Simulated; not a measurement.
`CCB(C)[SiH3]` + `NBO` → `NBO[SiH3]` + `CBCC`  (cleavage of the Si–B bond)

Gas-phase electronic energies from the program, PBE0-D4/def2-TZVP geometries. CCSD(T)/CBS adds triple-zeta CCSD(T) − MP2 to the extrapolated MP2 energy (def2 sets, frozen cores). This one scheme is used for every species. DFT in def2-TZVPP. Each species was taken in one conformer, which may not be the lowest.

CCSD(T)/CBS gives -108.8 kJ/mol.

Problem. Another level gave -104.6 kJ/mol. Which?
A. ωB97M-V/def2-TZVPP
B. HF/def2-TZVPP
C. r2SCAN-D4/def2-TZVPP
D. PBE/def2-TZVPP

Solution. C. r2SCAN-D4 -104.6, HF/def2-TZVPP -139.6, ωB97M-V -111.6, PBE -89.6 kJ/mol.

Largest T1 diagnostic among the species: 0.012.

The D4 term adds +5.6 kJ/mol with B3LYP and +3.3 kJ/mol with PBE0; it sums over pairs of atoms, weighted by their polarisabilities, and B3LYP, whose exchange is more repulsive, gets the larger term. From PBE to PBE0 (25 % exact exchange), in def2-TZVPP and without D4, ΔE moves by −8.1 kJ/mol. In def2-TZVPP, CCSD(T) changes the Hartree–Fock value by +31.6 kJ/mol (the triples alone add +4.3 kJ/mol) and MP2 changes it by +25.5 kJ/mol.

B3LYP here is the variant with VWN-RPA as its local correlation; programs differ in this.

CCSD(T)/CBS has its own doubt, a few kJ/mol and more with outer-core shells, so smaller differences from it don't rank the levels.

Wall-clock times of runs on species here (7 to 16 atoms): PBE0-D4/def2-TZVPP single point (4 runs), 1.8 to 4.4 s each on 2 to 4 threads; CCSD(T)/def2-TZVPP single point (4 runs), 4.6 s to 10 min each on 2 to 4 threads, plus one NVIDIA H100 GPU for one of the runs. They ran on AMD EPYC 7R13 or Intel Xeon Platinum 8259CL (where recorded). Some hosts and some GPUs were shared, and the program was a development build.
